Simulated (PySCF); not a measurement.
Predicted microwave data (PBE0/pcSseg-1 in PySCF (dipole) on a GFN2-xTB geometry, gas phase) for one isomer of C7H16P2:

- Rotational constants: A = 2253, B = 574.0, C = 540.1 MHz
- Dipole components: |μa| = 0.30 D, |μb| = 1.02 D, |μc| = 1.10 D
- Inertial defect: -169.10 u·Å²
- κ: -0.96

Task: Which structure is it? (One computed conformer of each.)
A. `[CH2:1]=[CH:2][CH2:3][P:4]([CH2:5][CH3:6])[CH2:7][CH2:8][PH2:9]` with C1–C2–C3–P4 113°, C2–C3–P4–C5 -173°, C3–P4–C5–C6 -81°, C3–P4–C7–C8 177°, P4–C7–C8–P9 -179°
B. `[CH2:1]=[CH:2][CH2:3][P:4]([CH2:5][PH2:6])[CH2:7][CH2:8][CH3:9]` with C1–C2–C3–P4 -114°, C2–C3–P4–C5 178°, C3–P4–C5–P6 74°, P4–C5–P6–H 161° and 68°, C3–P4–C7–C8 -178°
C. `[CH2:1]=[P:2]1([P:3]([CH3:4])[CH3:5])[C@@H:6]([CH3:7])[C@@H:8]1[CH3:9]` with C1–P2–P3–C4 -59°
D. `[CH3:1][P:2]([CH3:3])[CH2:4][P:5]([CH3:6])[CH:7]1[CH2:8][CH2:9]1` with C1–P2–C4–P5 -72°, P2–C4–P5–C6 -73°, C4–P5–C7–C8 -96°

Result: D. It is CP(C)CP(C)C1CC1, a near-prolate asymmetric top, point group C1. The candidates at the same level (rigid rotor, commonest isotopes):

```tsv
SMILES	A (MHz)	B (MHz)	C (MHz)	μa (D)	μb (D)	μc (D)	Δ (u·Å²)	point group	rotor
C=P1(P(C)C)[C@@H](C)[C@@H]1C	1568	866.0	742.8	1.28	1.19	0.98	-225.42	C1	asymmetric top
C=CCP(CC)CCP	1170	649.7	445.9	1.30	0.09	1.20	-76.50	C1	asymmetric top
CP(C)CP(C)C1CC1	2253	574.0	540.1	0.30	1.02	1.10	-169.10	C1	near-prolate asymmetric top
C=CCP(CP)CCC	1075	814.7	513.8	0.57	1.03	1.28	-106.89	C1	asymmetric top
```

`C=CCP(CC)CCP` has A 48 % too low; `C=P1(P(C)C)[C@@H](C)[C@@H]1C` has B 51 % too high; `C=CCP(CP)CCC` has A 52 % too low. No structure here is proved a minimum.

Timing: 4 timed runs behind this (PBE0/pcSseg-1 NMR shielding; inputs of 25 atoms) took 55 s to 1.8 min of wall time each, on one thread of Arm Neoverse N1 or Arm Neoverse V1 (where recorded). Some hosts were shared with other jobs, which can slow a run.
